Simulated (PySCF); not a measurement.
Correlation energy of Lr⁶¹⁺ (lawrencium, charge +61)

[Kr] 4d6, high-spin 5D determinant. All numbers are calculated (PySCF 2.14, the spin-free X2C one-electron Hamiltonian (Gaussian nucleus), in an uncontracted even-tempered set (18 s from 9.8 bohr⁻², ratio 2.5; 14 p from 13 bohr⁻², ratio 2.5; 8 d from 13 bohr⁻², ratio 2.5; 4 f from 56 bohr⁻², ratio 2.7; 3 g from 84 bohr⁻², ratio 2.7)). Frozen: [Ar] 3d10; 14 electrons correlated; the 36 highest virtual orbitals of each spin left out.

```
  level  correlation energy (mhartree)
   CCSD                        -301.09
    (T)                          -0.39
CCSD(T)                        -301.48
```

Diagnostics: T1 = 0.00018, D1 = 0.0004, largest double amplitude 0.013.

Question: Is a single reference adequate?

Answer: Yes, within this model without spin-orbit coupling: T1 lies below 0.03 and no double amplitude reaches 0.07.

At this charge the one-electron X2C treatment keeps the bare 1/r₁₂, with no two-electron picture change or Breit term. The effect here is smaller than on the frozen 1s shell; and a scalar Hamiltonian misses the large spin-orbit splitting of the p shells, which matters for ns² → np² pairs.

Spin-orbit coupling is strong in this species, so the high-spin LS determinant is a model state.
